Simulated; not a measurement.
Basis sets compared for (OMe)2Ti(OSiH2)2O (C₂H₁₀O₅Si₂Ti). The state is a singlet with charge 0. Geometry PBE-D4/def2-SVP. The program on 2 threads of AMD EPYC 7R13 on a shared host and a share (18 GiB) of an NVIDIA H100 80GB HBM3; times are rough, and most runs start from earlier orbitals.

```xyz
20

Ti    0.3260   -0.1148    0.1859
O     0.4406   -1.4836   -0.9373
C     0.1535   -2.3254   -2.0118
O     1.7151   -0.1046    1.3116
C     2.8982   -0.7307    1.7117
O     0.2028    1.4578   -0.7344
Si   -0.9945    2.6242   -0.8616
O    -2.3019    2.1622    0.0846
Si   -2.5895    0.8718    1.1199
O    -1.2625   -0.1509    1.0883
H     0.9423   -3.1035   -2.1182
H     0.1026   -1.7536   -2.9658
H    -0.8216   -2.8422   -1.8642
H     2.8265   -1.0615    2.7726
H     3.7583   -0.0279    1.6338
H     3.1247   -1.6247    1.0855
H    -1.4482    2.7311   -2.2880
H    -0.4741    3.9384   -0.3590
H    -2.7920    1.4001    2.5095
H    -3.8063    0.1378    0.6369
```

Binding counts from free atoms (Ti triplet, O triplet, C triplet, Si triplet, H doublet) in the same basis, without a counterpoise term.

```
           level  functions  energy (Eh)  HOMO (eV)  LUMO (eV)  binding per atom (eV)  wall time
 PBE-D4/def2-SVP        215   -1885.5572      -6.55      -2.29                   4.43      4.1 s
PBE0-D4/def2-SVP        215   -1885.6210      -8.07      -1.43                   4.27      4.9 s
```

Q: Estimate the rows for PBE-D4/def2-TZVP (with forces), PBE0-D4/def2-TZVP.

A: 
```json
{"level": "PBE-D4/def2-TZVP (with forces)", "functions": "396", "energy (Eh)": "-1886.4254", "HOMO (eV)": "-6.71", "LUMO (eV)": "-2.41", "binding per atom (eV)": "–", "wall time": "4.2 s"}
{"level": "PBE0-D4/def2-TZVP", "functions": "396", "energy (Eh)": "-1886.4854", "HOMO (eV)": "-8.18", "LUMO (eV)": "-1.43", "binding per atom (eV)": "4.26", "wall time": "4.7 s"}
```
